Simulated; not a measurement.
Values are calculated unless marked as measured or tabulated.
Dispersion coefficients C6 (hartree bohr^6) between ground-configuration atoms and ions, from the Casimir-Polder integral (3/pi) of alpha_A(iw) alpha_B(iw). Level of theory: non-relativistic Kohn-Sham, LDA (Slater exchange, VWN5 correlation), spin-polarised, spherical densities, point nucleus (a radial shooting solver on a logarithmic mesh with Libxc functionals). Response by self-consistent Sternheimer equations with the Hartree and adiabatic LDA kernel.

C6       Zn    Ga+   Ge2+   As3+   Se4+   Br5+   Kr6+   Rb7+   Sr8+
Zn    278.6
Ga+   155.1  89.36
Ge2+  101.6  59.77  40.51
As3+  72.33  43.18  29.55  21.71
Se4+  54.21  32.74  22.58  16.68  12.88
Br5+  42.12  25.67  17.82  13.23  10.25  8.181
Kr6+  33.62  20.65  14.40  10.74  8.345  6.680  5.468
Rb7+  27.39  16.94  11.87  8.876  6.918  5.552  4.553  3.799
Sr8+  22.69  14.11  9.928  7.448  5.820  4.680  3.846  3.214  2.723

Static polarisabilities (bohr^3): Zn ([Ar] 3d10 4s2) 38.51, Ga+ ([Ar] 3d10 4s2) 17.69, Ge2+ ([Ar] 3d10 4s2) 10.44, As3+ ([Ar] 3d10 4s2) 6.934, Se4+ ([Ar] 3d10 4s2) 4.937, Br5+ ([Ar] 3d10 4s2) 3.685, Kr6+ ([Ar] 3d10 4s2) 2.845, Rb7+ ([Ar] 3d10 4s2) 2.255, Sr8+ ([Ar] 3d10 4s2) 1.825. The combination rule 2 Ca Cb / ((alpha_b/alpha_a) Ca + (alpha_a/alpha_b) Cb) gives 10.68 for Kr6+-As3+, against 10.74 from the integral.

Time and hardware: 9 timed runs behind this took 0.57 to 3.1 s of wall time each (median 0.59 s), on one thread (processor not recorded).
